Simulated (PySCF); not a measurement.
**[Mn(NCSe)4]2-: what the settings change**

The complex [Mn(NCSe)4]2- (charge -2) contains Mn(II), shell d5. The structure is a PBE0-D3(BJ)/def2-SVP, IEF-PCM water geometry optimised for multiplicity 6; coordination tetrahedral, point group C3v, metal–donor distances 2.06 Å.

```
13

Mn    0.000    0.000    0.000
N     1.189    1.191    1.191
C     1.853    1.878    1.878
Se    2.849    2.912    2.912
N     1.190   -1.190   -1.190
C     1.870   -1.870   -1.870
Se    2.892   -2.892   -2.892
N    -1.191   -1.189    1.191
C    -1.878   -1.853    1.878
Se   -2.912   -2.849    2.912
N    -1.191    1.191   -1.189
C    -1.878    1.878   -1.853
Se   -2.912    2.912   -2.849
```

Method (PySCF 2.14, density fitting): CASSCF(5,5) with orbitals averaged over all microstates of the shell, strongly contracted NEVPT2 on the averaged canonical orbitals; basis x2c-TZVPall on the metal, x2c-SVPall elsewhere; spin-free X2C; IEF-PCM water; spin-orbit coupling by state interaction with the mean-field operator over all roots.

Base run: NEVPT2 ground state 6A1, next 4E (from 4T1) at 23776, then 4A2 (from 4T1) at 23779 cm⁻¹, 10Dq(CASSCF) 4210, B(CASSCF) 1024, ζ 304 cm⁻¹, g 2.002 2.002 2.002, μeff(300 K) 5.92 μB.

(1) What happens with orbitals averaged over the highest spin alone?

## Answers

(1) NEVPT2 ground state 6A1, next 4E (from 4T1) at 24284, then 4A2 (from 4T1) at 24288 cm⁻¹, 10Dq(CASSCF) 4181, B(CASSCF) 1071, ζ 314 cm⁻¹, g 2.002 2.002 2.002, μeff(300 K) 5.92 μB.

Time and hardware: of two timed runs behind this (inputs of 13 atoms), the shorter took 1.8 min of wall time and the longer 2 min, on one thread of Arm Neoverse V2. The hosts were shared with other jobs.
